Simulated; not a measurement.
Geometry optimisation, RKS PBE0/6-31G.

input.yaml

```yaml
crystal:
  periodic: [false, false, false]
  atoms:
    - { symbol: B, position_ang: [-1.2649, -2.1761, 1.3865] }
    - { symbol: B, position_ang: [-0.1063, -1.0879, 1.8243] }
    - { symbol: B, position_ang: [0.529, 0.0937, 0.8267] }
    - { symbol: C, position_ang: [0.1535, 0.455, -0.6183] }
    - { symbol: "N", position_ang: [-0.948, -0.1351, -1.1423] }
    - { symbol: Si, position_ang: [0.9687, 1.7892, -1.5485] }
    - { symbol: H, position_ang: [-1.7514, -2.1174, 0.2953] }
    - { symbol: H, position_ang: [-1.6607, -2.916, 2.1443] }
    - { symbol: H, position_ang: [0.3448, -1.1832, 2.9559] }
    - { symbol: H, position_ang: [1.4659, 0.7088, 1.3164] }
    - { symbol: H, position_ang: [-1.3022, 0.1124, -2.0457] }
    - { symbol: H, position_ang: [0.3992, 3.0865, -1.1966] }
    - { symbol: H, position_ang: [1.18028, 0.30398, -0.95148] }
    - { symbol: H, position_ang: [0.8161, 1.5447, -2.9749] }
basis:
  gaussian: { orbitals: "6-31G" }
hamiltonian:
  xc: pbe0
relax:
  f_tol: 0.02
  max_steps: 50
output:
  orbitals: {}
```

Launched with:

```bash
$ dft run input.yaml --threads 1 --pin off --max-ram 2048MiB --backend cpu --events-out ev --progress --plain --runs-dir out
```

Problem. Where does it end, and by what steps?

Solution. The forces met the threshold. Limits of this set-up: no polarisation functions. After 30 steps the energy has fallen by 6.149 eV; H10 moved furthest, 1.74 Å. Parted: C4–H13.

| step | energy less start (eV) | largest force component (eV/Å) | accepted |
| --- | --- | --- | --- |
| 0 | 0.0000 | 6.339 | yes |
| 2 | -1.6848 | 2.098 | yes |
| 4 | -2.7394 | 2.485 | yes |
| 6 | -4.2766 | 1.348 | yes |
| 8 | -5.4408 | 0.912 | yes |
| 10 | -5.9321 | 0.478 | yes |
| 12 | -6.0836 | 0.434 | yes |
| 14 | -6.1010 | 0.473 | no |
| 16 | -6.1224 | 0.107 | no |
| 18 | -6.1325 | 0.042 | yes |
| 20 | -6.1381 | 0.078 | yes |
| 22 | -6.1417 | 0.115 | yes |
| 24 | -6.1467 | 0.047 | yes |
| 26 | -6.1474 | 0.035 | yes |
| 28 | -6.1483 | 0.028 | yes |
| 30 | -6.1487 | 0.017 | yes |

```xyz
14
Properties=species:S:1:pos:R:3
B -1.281 -2.257 1.796
B 0.009 -1.303 1.485
B -0.145 0.210 0.871
C -0.240 0.460 -0.670
N -1.254 -0.033 -1.311
Si 1.145 1.545 -1.499
H -1.715 -2.997 0.955
H -1.836 -2.262 2.862
H 1.113 -1.746 1.693
H -0.183 1.173 1.594
H -1.286 0.211 -2.313
H 1.101 2.953 -0.975
H 2.514 0.981 -1.231
H 0.883 1.544 -2.983
```

Whether the end is a true minimum wasn't checked by a vibrational analysis.

Time of the run: 4.9 min on 1 thread of Arm Neoverse N1, with other jobs on the host, peak memory 0.19 GiB.
